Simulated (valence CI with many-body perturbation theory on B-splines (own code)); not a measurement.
Results of a calculation; reference values are marked as such.
## Lr⁹⁷⁺: input, log and results

The program does CI of the valence electrons with many-body perturbation theory for a frozen closed Dirac-Fock core.

Command, and the settings that its task file holds:

```sh
python run_cv.py task.json out
```

```
atom Lr  Z=103  mass_number=266  rms_radius_fm=5.9465
core [He]
valence 2s2 2p2
avg = 1
basis = S
breit = 1
cap = 10000
capref = 1200
cscale = 1
de = 0.0
dress = 0
ecut = 17010
eps = 2e-08
extrap = 1
h = 0.27
hh = 1
l2 = 3
lcore = 6
maxit = 60
n2 = 5
natural = 1
nlev = 20
nno = [3, 3, 3, 2, 1]
nroot = 26
ns = 2
nsp = [3, 3, 2, 1, 0]
pt2 = 1
qed = 1
rpa = 1
s1 = 1
s2 = 1
s3 = 1
screen = 1
tol = 2e-05
whole = 1
```

Log. The first blocks belong to the next ion, which gives the ionisation energy. Fields: 2J, parity (1 odd), roots, reference size, generating configurations, candidates as configurations/state functions, variational space P, stored matrix elements, Davidson steps; e2 is the range of second-order energies in hartree. The first line gives the box (bohr), its intervals, the orbitals and the steps of their self-consistent field. Window is the range of levels sought, series limit the energy at which the first omitted orbital would enter, core excitation an estimate of the first excitation out of the core, left out the lowest levels not solved, and shifts from estimates the range by which levels moved from their first estimate, all in cm⁻¹.

```
rmax 0.6 intervals 50 orbitals 36 references ['2s2 2p2', '2s 2p3', '2p4'] scf 2 t 0.2
2J=1 par=1 roots 2 ref 40 generators 2 cand 653/925 P 549/818 nnz 0 it 0
2J=1 par=1 roots 2 ref 40 generators 2 cand 136/147 P 566/842 nnz 0 it 0
   second order: generators 2 cand 119/123 e2 -0.00000 -0.00000
reference levels 448, estimated 156, window 193009361 1/cm; series limit 287681726, core excitation 1013843402
2J=0 par=0 roots 6 ref 28 generators 6 cand 747/988 P 2250/3266 nnz 7.8e+05 it 4
2J=0 par=0 roots 6 ref 28 generators 6 cand 227/250 P 2289/3320 nnz 8.1e+05 it 4
   second order: generators 12 cand 1787/2956 e2 -0.00001 -0.00000
2J=2 par=0 roots 5 ref 58 generators 5 cand 2220/6326 P 1272/3576 nnz 1.2e+06 it 4
2J=2 par=0 roots 5 ref 58 generators 6 cand 2126/6268 P 2304/7000 nnz 4.2e+06 it 5
   second order: generators 9 cand 1960/6687 e2 -0.00001 -0.00000
2J=4 par=0 roots 5 ref 64 generators 5 cand 1643/6237 P 1173/3582 nnz 1.3e+06 it 4
2J=4 par=0 roots 5 ref 64 generators 6 cand 1835/7856 P 2056/7042 nnz 5e+06 it 5
   second order: generators 8 cand 1887/9030 e2 -0.00001 -0.00000
2J=4 par=1 roots 5 ref 67 generators 4 cand 1630/6103 P 1128/3592 nnz 1.4e+06 it 4
2J=4 par=1 roots 5 ref 67 generators 4 cand 1368/5078 P 1958/6884 nnz 5e+06 it 5
   second order: generators 6 cand 1270/6222 e2 -0.00001 -0.00000
2J=2 par=1 roots 7 ref 62 generators 7 cand 2576/7773 P 1340/3585 nnz 1.3e+06 it 4
2J=2 par=1 roots 7 ref 62 generators 8 cand 2485/7714 P 2454/7286 nnz 4.5e+06 it 5
   second order: generators 10 cand 1849/6400 e2 -0.00001 -0.00000
2J=6 par=1 roots 2 ref 47 generators 2 cand 1426/6491 P 1131/3560 nnz 1.2e+06 it 4
2J=6 par=1 roots 2 ref 47 generators 2 cand 1195/5474 P 1787/6492 nnz 4.4e+06 it 5
   second order: generators 3 cand 816/5428 e2 -0.00001 -0.00000
2J=0 par=1 roots 4 ref 24 generators 5 cand 1168/1565 P 2261/3410 nnz 8.7e+05 it 4
2J=0 par=1 roots 4 ref 24 generators 5 cand 599/679 P 2353/3541 nnz 9.3e+05 it 4
   second order: generators 9 cand 1169/1713 e2 -0.00000 -0.00000
left out: unestimated 282471391, estimated 215428614, shifts from estimates 0 to 152
```

Q: What became of the run, and why?

A: It gave no result: the setting left no core shell for the response of the core. The program said: "need at least one array to concatenate".

The calculation behind this lasted 3.3 s of wall time on one thread of Intel Xeon 6975P-C (Granite Rapids). The host was shared with other jobs, which can slow a run.
